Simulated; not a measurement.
Geometry (Å), basis def2-SVP:
```xyz
1

Nd     0.00000     0.00000     0.00000
```

Output of a run of the program:

```
Functional definition: PBE0
integrals: 0.03 GiB planned
557 factors; integrals over basis functions are off by at most 2.0e-4 eV
mean field: 0.31 GiB planned
mean field evaluation 1: about -15269.7005 eV, gradient 2.6e1 eV
mean field evaluation 2: about -15269.7053 eV, gradient 2.6e1 eV
mean field evaluation 4: about -15270.2283 eV, gradient 1.8e1 eV
mean field evaluation 8: about -15271.8937 eV, gradient 2.6e0 eV
mean field evaluation 16: about -15272.6951 eV, gradient 1.5e-1 eV
mean field evaluation 32: about -15272.3714 eV, gradient 9.3e-1 eV
mean field evaluation 64: about -15109.2372 eV, gradient 8.2e1 eV
mean field evaluation 96: about -15272.5746 eV, gradient 3.1e-4 eV
mean field evaluation 128: about -15272.5745 eV, gradient 2.7e-2 eV
mean field evaluation 160: about -15272.5297 eV, gradient 4.8e-1 eV
mean field evaluation 192: about -15272.5746 eV, gradient 2.7e-5 eV
mean field -15272.69667267 eV, -561.2612505150 hartree, gradient 1.6e-5 eV, S^2 6.003127; 12 other end points of the search recorded, 0 dependent functions left out
reference -15272.69669254 eV, -561.2612512453 hartree; 18, 14 occupied and 60, 64 virtual orbitals, 557 factors
Total energy: -15272.69669254 eV, -561.2612512453 hartree
```

Question: Write an input that produces this run.

Answer: This is not unique; one that fits is 
Input:
```yaml
crystal:
  periodic: [false, false, false]
  atoms:
    - {symbol: Nd, position_ang: [0.00000000, 0.00000000, 0.00000000]}
basis:
  gaussian:
    orbitals: def2-SVP
hamiltonian:
  xc: {name: PBE0}
magnetization: {spin_polarized: true, initial_magnetization: 4}
scf: {lower_state_search: full}
```
